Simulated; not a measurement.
Results of a calculation; reference values are marked as such.
The technetium ion Tc6+, 37 electrons, occupied as [Kr] 4d1.

Code: a radial shooting solver on a logarithmic mesh with Libxc functionals. Model: scalar-relativistic Kohn-Sham, PBE, spin-polarised, spherical densities, finite nucleus; open shells are filled with parallel spins first (spin-orbit coupling, left out, can overturn this in heavy ions); Fermi nuclear charge, rms radius 4.4112 fm.

Energy parts (Ry):
total: -8554.72499
kinetic: 8834.11796
electron-nucleus: -20385.46917
Hartree: 3247.74068
exchange-correlation: -251.11445

Orbitals (lengths in bohr, moments of r in powers of bohr; <r^-3> diverges for s and p1/2; r(max) is where P^2 peaks; r(90%) holds 90 % of the orbital's charge):
orbital,occ.,eigenvalue (Ry),<r^-3>,r(90%),r(max)
1s down,1,-1540.076,-,0.0614,0.02228
1s up,1,-1540.076,-,0.0614,0.02228
2s up,1,-225.1990,-,0.231,0.1262
2s down,1,-225.1844,-,0.231,0.1262
2p up,3,-202.2179,2769,0.212,0.1008
2p down,3,-202.2070,2769,0.212,0.1008
3s up,1,-44.38122,-,0.613,0.3721
3s down,1,-44.37374,-,0.612,0.3721
3p up,3,-36.83726,469.3,0.628,0.3654
3p down,3,-36.82870,469.2,0.627,0.3655
3d up,5,-24.64367,62.93,0.634,0.3110
3d down,5,-24.63013,62.93,0.634,0.3111
4s up,1,-11.32510,-,1.47,0.9378
4s down,1,-11.24867,-,1.47,0.9362
4p up,3,-9.16063,78.96,1.61,1.001
4p down,3,-9.07950,79.42,1.61,0.9986
4d up,1,-5.93926,7.886,1.97,1.151
4d down,0,-5.85560,7.903,1.98,1.149

The highest occupied level is 4d up at -80.808 eV. The electron density at the nucleus is 1.023e+05 e/bohr^3 (large components only). For comparison, the ionisation energy in NIST's Atomic Spectra Database is 88 eV (theoretical). In exact Kohn-Sham theory the highest level is minus the ionisation energy, but local and semilocal functionals leave it too shallow, through self-interaction and a potential that decays too fast; potentials with the right tail come closer.

The calculation behind this needed 0.18 s of wall time on one thread (processor not recorded).
